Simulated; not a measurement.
Computed with an electronic-structure code on PBE0-D4/def2-TZVP structures; ΔE is electronic, products minus reactants. CCSD(T)/CBS is the MP2 limit (def2-TZVPP, def2-QZVPP) plus CCSD(T) − MP2 in def2-TZVPP, frozen cores. This one scheme is used for every species. Functionals use def2-TZVPP. B3LYP here is the variant with VWN-RPA as its local correlation; programs differ in this. Elements past krypton have def2 core potentials. For Te outer-core shells are correlated without core-valence functions, which leaves a few kJ/mol of doubt a bond. One conformer a species, not always the lowest.

Consider the formal exchange of groups at a Te–B bond: `CB[TeH]` + `C[SiH2]N` → `C[SiH](N)[TeH]` + `BC`.

```csv
level,ΔE (kJ/mol),difference from CCSD(T)/CBS
r2SCAN-D4,13.3,1.9
PBE0-D4,9.9,-1.5
B3LYP-D4,8.7,-2.7
ωB97X-V,7.7,-3.7
r2SCAN,14.1,2.7
HF/def2-TZVPP,2.7,-8.7
CCSD/def2-TZVPP,13.9,2.5
MP2/def2-QZVPP,9.7,-1.7
SCS-MP2/def2-QZVPP,9.4,-2.0
MP2/CBS(def2),7.5,-3.9
CCSD(T)/CBS,11.4,0
```

Largest T1 diagnostic among the species: 0.013.

In def2-TZVPP, CCSD(T) changes the Hartree–Fock value by +13.9 kJ/mol (the triples alone add +2.7 kJ/mol) and MP2 changes it by +10.0 kJ/mol. From PBE to PBE0 (25 % exact exchange), in def2-TZVPP and without D4, ΔE moves by −5.2 kJ/mol.

CCSD(T)/CBS has its own doubt, a few kJ/mol and more with outer-core shells, so smaller differences from it don't rank the levels.

Wall times of runs on species here (7 to 11 atoms): PBE0-D4/def2-TZVPP single point (4 runs), 1.3 to 2.5 s each on 2 to 4 threads; PBE0-D4/def2-TZVP vibrational analysis (3 runs), 38 to 96 s each on 2 threads. They ran on Arm Neoverse V2 or Intel Xeon 6975P-C (where recorded). Some hosts were shared, so the times are rough. The program was a development build.
